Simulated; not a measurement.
The numbers below are computed, except where a source is named.
Valence configurations of Pa (all share [Rn]). Level of theory: scalar-relativistic Kohn-Sham, LDA (Slater exchange, Perdew-Wang correlation), spin-polarised, spherical densities, finite nucleus; open shells are filled with parallel spins first (spin-orbit coupling, left out, can overturn this in heavy ions); Fermi nuclear charge, rms radius 5.6995 fm (a radial shooting solver on a logarithmic mesh with Libxc functionals). Order these by energy: 5f3 6d1 7s1; 5f2 6d1 7s2; 6d2 7s1 7p2; 5f2 6d1 7s1 7p1; 7s1 7p4; 6d1 7s1 7p3; 5f2 6d2 7s1; 6d2 7s2 7p1; 5f2 7s2 7p1; 6d1 7s2 7p2.

Answer. From the lowest, in eV above it: 5f2 6d1 7s2 0.000; 5f2 6d2 7s1 0.933; 5f2 7s2 7p1 1.801; 5f3 6d1 7s1 1.985; 5f2 6d1 7s1 7p1 2.396; 6d2 7s2 7p1 7.553; 6d2 7s1 7p2 10.513; 6d1 7s2 7p2 11.835; 6d1 7s1 7p3 15.186; 7s1 7p4 22.095. NIST lists [Rn] 5f2 6d1 7s2 as the ground configuration; this level of theory agrees among the configurations tried. The energies are those of spherical high-spin densities, not of single terms.

Cost: 10 timed runs behind this needed 0.39 to 0.62 s of wall time each (median 0.4 s), on one thread (processor not recorded).
